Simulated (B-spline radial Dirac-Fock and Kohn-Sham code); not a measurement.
## Form factor and incoherent scattering function of Cf⁶²⁺

System: californium as Cf⁶²⁺, configuration 1s2 2s2 2p6 3s2 3p6 3d10 4s2 4p6.

The computed values come from a B-spline atomic structure program: Dirac-Fock orbitals of the configuration average with a finite nucleus. f₀ is the Fourier transform of the spherical electron density, S the Waller-Hartree incoherent function, and s = sin θ/λ. The electron scattering factor follows from the Mott-Bethe formula f_e = 0.023934 Å⁻¹·(Z − f₀)/s².

| s (Å⁻¹) | f₀ | S | f_e (Å) |
| --- | --- | --- | --- |
| 0 | 36.000 | 0.000 | – |
| 0.05 | 35.981 | 0.019 | 593.749 |
| 0.1 | 35.922 | 0.078 | 148.576 |
| 0.15 | 35.826 | 0.174 | 66.137 |
| 0.2 | 35.692 | 0.307 | 37.282 |
| 0.25 | 35.520 | 0.476 | 23.926 |
| 0.3 | 35.313 | 0.678 | 16.671 |
| 0.35 | 35.071 | 0.912 | 12.295 |
| 0.4 | 34.795 | 1.176 | 9.455 |
| 0.45 | 34.487 | 1.465 | 7.507 |
| 0.5 | 34.149 | 1.779 | 6.113 |
| 0.6 | 33.390 | 2.467 | 4.296 |
| 0.7 | 32.533 | 3.218 | 3.198 |
| 0.8 | 31.595 | 4.011 | 2.483 |
| 0.9 | 30.594 | 4.829 | 1.992 |
| 1 | 29.547 | 5.656 | 1.638 |
| 1.1 | 28.473 | 6.483 | 1.375 |
| 1.2 | 27.386 | 7.302 | 1.174 |
| 1.4 | 25.232 | 8.894 | 0.889 |
| 1.6 | 23.178 | 10.411 | 0.700 |
| 1.8 | 21.284 | 11.841 | 0.567 |
| 2 | 19.578 | 13.172 | 0.469 |
| 2.5 | 16.110 | 16.023 | 0.314 |
| 3 | 13.498 | 18.282 | 0.225 |
| 3.5 | 11.389 | 20.190 | 0.169 |
| 4 | 9.621 | 21.900 | 0.132 |
| 5 | 7.050 | 24.826 | 0.087 |
| 6 | 5.640 | 27.118 | 0.061 |

f₀ starts at the number of electrons, 36, and has fallen to half at s ≈ 2.23 Å⁻¹. The sum of ⟨r²⟩ over the electrons is 1.054 bohr². For an ion f_e diverges as s goes to zero, because of the net charge.
